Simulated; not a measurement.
Reaction (ligand exchange at the Hf–Se bond): `CC[Se][Hf]([Cl])([Cl])[Cl]` + `C=CC[TeH]` → `C=CC[Te][Hf]([Cl])([Cl])[Cl]` + `CC[SeH]`

Gas-phase electronic energies from the program, PBE0-D4/def2-TZVP geometries. CCSD(T)/CBS is the MP2 limit (def2-TZVPP, def2-QZVPP) plus CCSD(T) − MP2 in def2-TZVPP, frozen cores. DFT in def2-TZVPP. B3LYP here is the variant with VWN-RPA as its local correlation; programs differ in this. def2 core potentials past Kr. For Hf, Se, Te outer-core shells are correlated without core-valence functions, which leaves a few kJ/mol of doubt a bond. Scalar relativity is left out up to krypton. Each species was taken in one conformer, which may not be the lowest. Close contacts that the SMILES don't draw, and that count in the energies: H···Hf 2.67 Å in `CC[Se][Hf]([Cl])([Cl])[Cl]`.

(1) Is it downhill or uphill in electronic energy at CCSD(T)/CBS, and by how much? (Estimate.)

(2) What do these levels give: PBE-D4, BLYP-D4, BHLYP-D4, ωB97M-V, revPBE, BLYP, B3LYP, HF/def2-TZVPP, MP2/def2-TZVPP, MP2/def2-QZVPP, SCS-MP2/def2-QZVPP, HF/CBS(def2)? (Estimate.)

Largest T1 diagnostic among the species: 0.014.

Answers

(1) The program gave: Downhill: ΔE = -22.2 kJ/mol.

(2) The calculation gave: PBE-D4 -18.5, BLYP-D4 -9.6, BHLYP-D4 -18.7, ωB97M-V -21.9, revPBE -3.1, BLYP 4.6, B3LYP -1.5, HF/def2-TZVPP -3.1, MP2/def2-TZVPP -34.1, MP2/def2-QZVPP -33.3, SCS-MP2/def2-QZVPP -24.7, HF/CBS(def2) -2.6 kJ/mol.

Leaving LDA and LC-ωPBE aside and taking each functional with its dispersion term where it has one, the values, not all of them listed here, spread over 18.4 kJ/mol, from PBE-QIDH to BLYP-D4. LDA lies −17.2 kJ/mol from PBE without D4. The D4 term adds −11.4 kJ/mol with B3LYP and −6.0 kJ/mol with PBE0; it sums over pairs of atoms, weighted by their polarisabilities, and B3LYP, whose exchange is more repulsive, gets the larger term.

Wall-clock times of runs on species here (9 to 13 atoms): BLYP-D4/def2-TZVPP single point (4 runs), 1.4 to 2.8 s each on 2 to 4 threads, plus one NVIDIA H100 GPU for 2 of the runs; PBE0-D4/def2-TZVP vibrational analysis (4 runs), 89 s to 4.4 min each on 2 to 4 threads, plus one NVIDIA H100 GPU for 2 of the runs. The processor was AMD EPYC 7R13 (where recorded). Some hosts and some GPUs were shared with other jobs. The program was a development build.
